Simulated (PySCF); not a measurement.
Members of one series of related molecules.

All values: PBE0/pcSseg-1 (PySCF) at GFN2-xTB geometries, gas phase, one conformer each.

Question: Rank by dipole moment, highest first.
A. `[CH3:1][CH2:2][C@@H:3]([CH3:4])/[P:5]=[CH:6]\[C:7]([F:8])([F:9])[F:10]` with C1–C2–C3–C4 69°, C2–C3–P5–C6 97°
B. `[CH2:1]=[C:2]([CH3:3])/[P:4]=[CH:5]\[C:6]([F:7])([F:8])[F:9]` with C1–C2–P4–C5 78°
C. `[CH2:1]=[CH:2]/[P:3]=[C:4](\[CH:5]=[CH2:6])[C:7]([F:8])([F:9])[F:10]` with C1–C2–P3–C4 -138°, P3–C4–C5–C6 -178°
D. `[CH3:1][S:2][CH2:3]/[P:4]=[CH:5]\[C:6]([F:7])([F:8])[F:9]` with C1–S2–C3–P4 -76°, S2–C3–P4–C5 -130°
E. `[N:1]#[C:2][CH2:3][CH2:4]/[P:5]=[CH:6]\[C:7]([F:8])([F:9])[F:10]` with C2–C3–C4–P5 61°, C3–C4–P5–C6 -173°
F. `[F:1][C:2]([F:3])([F:4])/[CH:5]=[P:6]\[N:7]([SiH3:8])[SiH3:9]` with C5–P6–N7–Si8 -54°

Answer: C (3.56 D), E (3.33 D), D (2.94 D), F (2.23 D), A (2.00 D), B (1.75 D).

Question: Rank by the lowest Hirshfeld charge on any atom, highest value first.
A. `C=C/P=C\C(F)(F)F`
B. `CC[C@@H](C)/P=C\C(F)(F)F`
C. `FC(F)(F)/C=P\N([SiH3])[SiH3]`
D. `FC(F)(F)/C(C=C)=P/C=C`
E. `N#CCC/P=C\C(F)(F)F`

Answer: D (-0.098 e), A (-0.142 e), B (-0.152 e), E (-0.222 e), C (-0.295 e).

All values together:

```csv
SMILES,change,formula,μ (D),HOMO (eV),LUMO (eV),lowest IAO charge (e),highest IAO charge (e),lowest Hirshfeld charge (e),highest Hirshfeld charge (e)
C=C/P=C\C(F)(F)F,parent,C4H4F3P,1.61,-7.82,-2.55,-0.474 (C),+0.799 (C),-0.142 (C),+0.252 (C)
N#CCC/P=C\C(F)(F)F,vinyl replaced by C2H4CN,C5H5F3NP,3.33,-8.44,-2.81,-0.479 (C),+0.797 (C),-0.222 (N),+0.256 (C)
C=CP=C(C(F)(F)F)C(F)(F)F,H replaced by CF3,C5H3F6P,4.24,-8.26,-3.32,-0.398 (C),+0.807 (C),-0.143 (C),+0.251 (C)
CC[C@@H](C)/P=C\C(F)(F)F,vinyl replaced by sBu,C6H10F3P,2.00,-7.89,-2.37,-0.488 (C),+0.795 (C),-0.152 (C),+0.255 (C)
C=C/P=C(\C=C)C(F)(F)F,H replaced by vinyl,C6H6F3P,3.56,-7.03,-2.82,-0.351 (C),+0.799 (C),-0.098 (C),+0.250 (C)
FC(F)(F)/C=P\c1ccccn1,vinyl replaced by 2-pyridyl,C7H5F3NP,2.39,-7.56,-2.47,-0.482 (C),+0.797 (C),-0.159 (N),+0.252 (C)
C=C(C)/P=C\C(F)(F)F,vinyl replaced by isopropenyl,C5H6F3P,1.75,-7.58,-2.49,-0.476 (C),+0.799 (C),-0.144 (C),+0.252 (C)
CSC/P=C\C(F)(F)F,vinyl replaced by CH2SCH3,C4H6F3PS,2.94,-6.84,-2.41,-0.535 (C),+0.795 (C),-0.156 (C),+0.253 (C)
FC(F)(F)/C=P\N([SiH3])[SiH3],vinyl replaced by N(SiH3)2,C2H7F3NPSi2,2.23,-7.31,-2.24,-0.957 (N),+0.793 (C),-0.295 (N),+0.353 (Si)
```

Conformers: `[CH2:1]=[CH:2]/[P:3]=[CH:4]\[C:5]([F:6])([F:7])[F:8]` with C1–C2–P3–C4 -79°; `[N:1]#[C:2][CH2:3][CH2:4]/[P:5]=[CH:6]\[C:7]([F:8])([F:9])[F:10]` with C2–C3–C4–P5 61°, C3–C4–P5–C6 -173°; `[CH2:1]=[CH:2][P:3]=[C:4]([C:5]([F:6])([F:7])[F:8])[C:9]([F:10])([F:11])[F:12]` with C1–C2–P3–C4 178°; `[CH3:1][CH2:2][C@@H:3]([CH3:4])/[P:5]=[CH:6]\[C:7]([F:8])([F:9])[F:10]` with C1–C2–C3–C4 69°, C2–C3–P5–C6 97°; `[CH2:1]=[CH:2]/[P:3]=[C:4](\[CH:5]=[CH2:6])[C:7]([F:8])([F:9])[F:10]` with C1–C2–P3–C4 -138°, P3–C4–C5–C6 -178°; `[F:1][C:2]([F:3])([F:4])/[CH:5]=[P:6]\[c:7]1[cH:8][cH:9][cH:10][cH:11][n:12]1` with C5–P6–C7–C8 -73°; `[CH2:1]=[C:2]([CH3:3])/[P:4]=[CH:5]\[C:6]([F:7])([F:8])[F:9]` with C1–C2–P4–C5 78°; `[CH3:1][S:2][CH2:3]/[P:4]=[CH:5]\[C:6]([F:7])([F:8])[F:9]` with C1–S2–C3–P4 -76°, S2–C3–P4–C5 -130°; `[F:1][C:2]([F:3])([F:4])/[CH:5]=[P:6]\[N:7]([SiH3:8])[SiH3:9]` with C5–P6–N7–Si8 -54°.

Question: Give the shifts from the parent, `C=C/P=C\C(F)(F)F`.

Answer: 
```tsv
SMILES	change in μ (D)	change in HOMO (eV)	change in LUMO (eV)
N#CCC/P=C\C(F)(F)F	+1.72	-0.62	-0.26
C=CP=C(C(F)(F)F)C(F)(F)F	+2.63	-0.44	-0.77
CC[C@@H](C)/P=C\C(F)(F)F	+0.39	-0.07	+0.18
C=C/P=C(\C=C)C(F)(F)F	+1.95	+0.79	-0.27
FC(F)(F)/C=P\c1ccccn1	+0.78	+0.26	+0.08
C=C(C)/P=C\C(F)(F)F	+0.14	+0.24	+0.06
CSC/P=C\C(F)(F)F	+1.33	+0.98	+0.14
FC(F)(F)/C=P\N([SiH3])[SiH3]	+0.62	+0.51	+0.31
```

Timing: 9 timed runs behind this (PBE0/pcSseg-1 NMR shielding; inputs of 12 to 20 atoms) took 30 s to 1.8 min of wall time each (median 48 s), on one thread of various Arm Neoverse and Intel Xeon processors (where recorded). Some hosts were shared with other jobs, which can slow a run.
